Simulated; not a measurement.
Results of a calculation; reference values are marked as such.
Lr2+, 101 electrons, occupied as [Rn] 5f14 7s1 (the NIST ground configuration). Code: a radial shooting solver on a logarithmic mesh with Libxc functionals. Model: Dirac Kohn-Sham, OLYP, spin-unpolarised, spherical densities, finite nucleus; Fermi nuclear charge, rms radius 5.95 fm (estimated from 0.836 A^(1/3) + 0.57 fm).

Unscreened Slater integrals over Kohn-Sham orbitals (cm^-1). Large and small components are both included.

F0(7s1/2,7s1/2): 65104
F0(7s1/2,5f7/2): 82507
G3(7s1/2,5f7/2): 4459.4
F0(7s1/2,5f5/2): 82729
G3(7s1/2,5f5/2): 4189.4
F0(7s1/2,6p3/2): 78690
G1(7s1/2,6p3/2): 11147
F0(5f7/2,5f7/2): 200110
F2(5f7/2,5f7/2): 98884
F4(5f7/2,5f7/2): 64563
F6(5f7/2,5f7/2): 47429
F0(5f7/2,5f5/2): 203270
F2(5f7/2,5f5/2): 100540
F4(5f7/2,5f5/2): 65696
G2(5f7/2,5f5/2): 100340
G4(5f7/2,5f5/2): 65589
G6(5f7/2,5f5/2): 48210
F0(5f7/2,6p3/2): 146720
F2(5f7/2,6p3/2): 60398
G2(5f7/2,6p3/2): 35524
G4(5f7/2,6p3/2): 26653
F0(5f5/2,5f5/2): 206580
F2(5f5/2,5f5/2): 102370
F4(5f5/2,5f5/2): 66977
F0(5f5/2,6p3/2): 147820
F2(5f5/2,6p3/2): 59539
G2(5f5/2,6p3/2): 33474
G4(5f5/2,6p3/2): 25354
F0(6p3/2,6p3/2): 126450
F2(6p3/2,6p3/2): 69106

Timing: the calculation behind this took 0.27 s on one thread (processor not recorded).
